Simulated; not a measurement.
A set of 12 reactions (hydrogenolysis), with CCSD(T)/CBS values in kJ/mol:

```json
{"reaction": "`O[Si]1([SeH])CO1` + H₂ → `[SeH][SiH]1CO1` + H₂O", "ΔE": "85.1"}
{"reaction": "`CC(C)(O)[SiH3]` + H₂ → `CC(C)[SiH3]` + H₂O", "ΔE": "-102.6"}
{"reaction": "`FCCOC(F)F` + H₂ → `FCCOCF` + H–F", "ΔE": "-59.7"}
{"reaction": "`C[CH](C)[Zn][NH2]` + H₂ → `[NH2][ZnH]` + `CCC`", "ΔE": "-56.8"}
{"reaction": "`B[Si](C)(O)F` + H₂ → `C[SiH](O)F` + BH₃", "ΔE": "-46.8"}
{"reaction": "`CCCCCC1CCCC1` + H₂ → `CCC1CCCC1` + `CCC`", "ΔE": "-62.0"}
{"reaction": "`C[SiH2]B(N)Cl` + H₂ → `C[SiH2]BN` + HCl", "ΔE": "73.0"}
{"reaction": "`CCCC(O)CC` + H₂ → `CCCC(C)O` + CH₄", "ΔE": "-67.2"}
{"reaction": "`C=C(C)C(=C)Cl` + H₂ → `C=CC(=C)Cl` + CH₄", "ΔE": "-57.4"}
{"reaction": "`C=C(F)[CH2][InH2]` + H₂ → `C=C(C)F` + `[InH3]`", "ΔE": "-26.0"}
{"reaction": "`F[Si](F)(F)O[SiH3]` + H₂ → `F[SiH](F)O[SiH3]` + H–F", "ΔE": "128.4"}
{"reaction": "`C=C(F)[CH2][InH2]` + H₂ → `[CH3][InH2]` + `C=CF`", "ΔE": "-28.6"}
```

Calculated with an electronic-structure code (gas phase, PBE0-D4/def2-TZVP geometries, no zero-point term in ΔE). CBS: MP2 limit from def2 TZ/QZ plus the TZ coupled-cluster correction, frozen cores. This one scheme is used for every species. DFT in def2-TZVPP. B3LYP here is the variant with VWN-RPA as its local correlation; programs differ in this. Elements past krypton have def2 core potentials. For In, Se outer-core shells are correlated without core-valence functions, which leaves a few kJ/mol of doubt a bond. Scalar relativity is left out up to krypton. One conformer a species, not always the lowest.

(1) Give the mean, mean absolute and largest difference (level minus CCSD(T)/CBS, kJ/mol) for: PBE-D4, r2SCAN-D4, PBE0-D4, B3LYP-D4, ωB97X-V, B2PLYP, PBE, r2SCAN, B3LYP, MP2/def2-TZVPP, CCSD(T)/def2-TZVPP, SCS-MP2/def2-QZVPP, MP2/CBS(def2), CCSD/CBS(def2). (Best estimate.)

The largest T1 diagnostic in the set is 0.016, for `[NH2][ZnH]` (customary mark 0.02).

CCSD(T)/CBS is a level of theory with its own doubt, and the functionals carry their triple-zeta basis error, so these figures describe this set and don't rank the functionals.

Results:

(1) The program gave:
```json
{"level": "PBE-D4", "mean": "2.2", "mean absolute": "5.4", "largest": "14.2"}
{"level": "r2SCAN-D4", "mean": "3.6", "mean absolute": "6.4", "largest": "21.1"}
{"level": "PBE0-D4", "mean": "-1.4", "mean absolute": "4.4", "largest": "10.0"}
{"level": "B3LYP-D4", "mean": "-0.8", "mean absolute": "4.5", "largest": "11.1"}
{"level": "ωB97X-V", "mean": "-0.5", "mean absolute": "4.9", "largest": "16.6"}
{"level": "B2PLYP", "mean": "-4.9", "mean absolute": "6.4", "largest": "-14.2"}
{"level": "PBE", "mean": "-3.4", "mean absolute": "7.2", "largest": "-14.2"}
{"level": "r2SCAN", "mean": "1.9", "mean absolute": "6.7", "largest": "20.4"}
{"level": "B3LYP", "mean": "-9.7", "mean absolute": "10.9", "largest": "-24.4"}
{"level": "MP2/def2-TZVPP", "mean": "3.6", "mean absolute": "4.3", "largest": "7.6"}
{"level": "CCSD(T)/def2-TZVPP", "mean": "-0.7", "mean absolute": "2.4", "largest": "6.6"}
{"level": "SCS-MP2/def2-QZVPP", "mean": "-0.8", "mean absolute": "2.0", "largest": "-7.6"}
{"level": "MP2/CBS(def2)", "mean": "4.3", "mean absolute": "5.7", "largest": "11.2"}
{"level": "CCSD/CBS(def2)", "mean": "-4.4", "mean absolute": "4.4", "largest": "-7.4"}
```

Wall times of runs on species here (2 to 30 atoms): CCSD(T)/def2-QZVPP single point (7 runs), 0.15 to 33 s each on 2 threads; PBE0-D4/def2-TZVPP single point (32 runs), 0.05 to 5.5 s each on 2 to 4 threads, plus one NVIDIA H100 GPU for 4 of the runs; r2SCAN-D4/def2-TZVPP single point (32 runs), 0.2 to 8 s each on 2 to 4 threads, plus one NVIDIA H100 GPU for 4 of the runs; wB97X-V/def2-TZVPP single point (32 runs), 0.15 to 14 s each on 2 to 4 threads, plus one NVIDIA H100 GPU for 4 of the runs; MP2/def2-QZVPP single point (23 runs), 4.9 to 43 s each on 2 to 4 threads, plus one NVIDIA H100 GPU for 4 of the runs; PBE0-D4/def2-TZVP vibrational analysis (27 runs), 0.15 s to 5.1 min each on 2 to 4 threads. They ran on various AMD EPYC, Arm Neoverse and Intel Xeon processors (where recorded). Some hosts and some GPUs were shared with other jobs. The program was a development build.
